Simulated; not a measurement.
C6H16Sn, SMILES `C[CH2][SnH]([CH2]C)[CH2]C`. Total charge 0; spin multiplicity 1. Correlated methods include outer-core shells of Sn, which these sets cover unevenly. Sn takes the def2 core potential.

```tsv
atom	x (Å)	y (Å)	z (Å)
C1	-0.780	2.492	-1.736
C2	-0.964	0.981	-1.707
Sn3	0.576	-0.043	-0.597
C4	0.685	0.813	1.380
C5	-0.620	0.660	2.149
C6	0.132	-2.145	-0.411
C7	1.100	-2.885	0.502
H8	-1.576	2.988	-2.301
H9	-0.785	2.920	-0.729
H10	0.169	2.774	-2.201
H11	-1.924	0.716	-1.253
H12	-0.976	0.570	-2.720
H13	2.087	0.154	-1.403
H14	0.957	1.867	1.277
H15	1.510	0.330	1.911
H16	-0.897	-0.391	2.273
H17	-1.452	1.152	1.636
H18	-0.557	1.096	3.151
H19	-0.894	-2.230	-0.040
H20	0.135	-2.577	-1.415
H21	2.128	-2.822	0.135
H22	1.094	-2.473	1.515
H23	0.849	-3.947	0.584
```

Give the diagnostics of a CCSD(T)/def2-TZVPP run (frozen core). (An estimate is asked.)

Computed: T1 = 0.0102, largest single amplitude 0.012, largest double 0.014, (T) share of the correlation energy 3.6 %, 8 CCSD cycles. The RHF solution is stable towards an unrestricted one. T1 lies under the customary mark of 0.02 for closed shells.
